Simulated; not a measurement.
V4+, configuration [Ar] 3d1. Calculated with a radial shooting solver on a logarithmic mesh with Libxc functionals: scalar-relativistic Kohn-Sham, BLYP, spin-polarised, spherical densities, finite nucleus; open shells are filled with parallel spins first; Fermi nuclear charge, rms radius 3.6002 fm.

Normalised radial functions P(r) = r R(r), r in bohr:

```
   r/bohr * 3s up (the largest magnitude, 1.17, reaches the edge; | marks zero)
   0.0035                             | *
 0.004449                             | *
 0.005656                             |  *
  0.00719                             |   *
 0.009067                             |   *
  0.01153                             |    *
  0.01465                             |     *
  0.01863                             |      *
  0.02349                             |       *
  0.02986                             |       *
  0.03796                             |       *
  0.04826                             |      *
  0.06086                             |    *
  0.07737                             | *
  0.09836                           * |
    0.125                      *      |
   0.1577                 *           |
   0.2005               *             |
   0.2548                *            |
    0.324                      *      |
   0.4086                             |   *
   0.5194                             |              *
   0.6603                             |                       *
   0.8394                             |                          *
    1.059                             |                      *
    1.346                             |              *
    1.711                             |       *
    2.175                             |  *
    2.743                             |*
    3.486                             *
```

3s up: eigenvalue -123.62 eV, 2 radial nodes at r = 0.0870, 0.379 bohr, <r> = 0.922 bohr, 90 % of the charge inside 1.37 bohr.

Cost: the run behind this took 0.15 s on one thread (processor not recorded).
